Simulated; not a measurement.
Consider the ligand exchange at the Si–O bond: `F[SiH](Cl)[O][GeH3]` + `C[SiH](S)Cl` → `C[Si@@H](Cl)S[Si@@H](F)Cl` + `[OH][GeH3]`.

Isolated molecules relaxed with PBE0-D4/def2-TZVP; ΔE leaves out vibrations. CBS: MP2 limit from def2 TZ/QZ plus the TZ coupled-cluster correction, frozen cores. Functionals use def2-TZVPP. B3LYP here is the variant with VWN-RPA as its local correlation; programs differ in this. For Ge outer-core shells are correlated without core-valence functions, which leaves a few kJ/mol of doubt a bond. Scalar relativity is left out up to krypton. Each species was taken in one conformer, which may not be the lowest.

Is it downhill or uphill in electronic energy at CCSD(T)/CBS, and by how much? (Best estimate.)

The calculation gave: Uphill: ΔE = +70.7 kJ/mol.

What do these levels give: B3LYP-D4, PBE, B3LYP, SCS-MP2/def2-TZVPP, CCSD(T)/def2-TZVPP, HF/CBS(def2)? (Estimate.)

Computed: B3LYP-D4 69.6, PBE 58.3, B3LYP 79.0, SCS-MP2/def2-TZVPP 76.8, CCSD(T)/def2-TZVPP 75.3, HF/CBS(def2) 102.2 kJ/mol.

Largest T1 diagnostic among the species: 0.011.

In def2-TZVPP, CCSD(T) changes the Hartree–Fock value by −24.3 kJ/mol (the triples alone add −5.0 kJ/mol) and MP2 changes it by −29.8 kJ/mol. From PBE to PBE0 (25 % exact exchange), in def2-TZVPP and without D4, ΔE moves by +5.9 kJ/mol. The D4 term adds −9.3 kJ/mol with B3LYP and −5.3 kJ/mol with PBE0; it sums over pairs of atoms, weighted by their polarisabilities, and B3LYP, whose exchange is more repulsive, gets the larger term.

Wall times of runs on species here (6 to 12 atoms): PBE0-D4/def2-TZVPP single point (4 runs), 0.4 to 4.5 s each on 2 to 4 threads, plus one NVIDIA H100 GPU for one of the runs; PBE0-D4/def2-TZVP vibrational analysis (3 runs), 11 s to 2.3 min each on 2 to 4 threads. They ran on various AMD EPYC, Arm Neoverse and Intel Xeon processors (where recorded). Some hosts and some GPUs were shared, so the times are rough. The program was a development build.
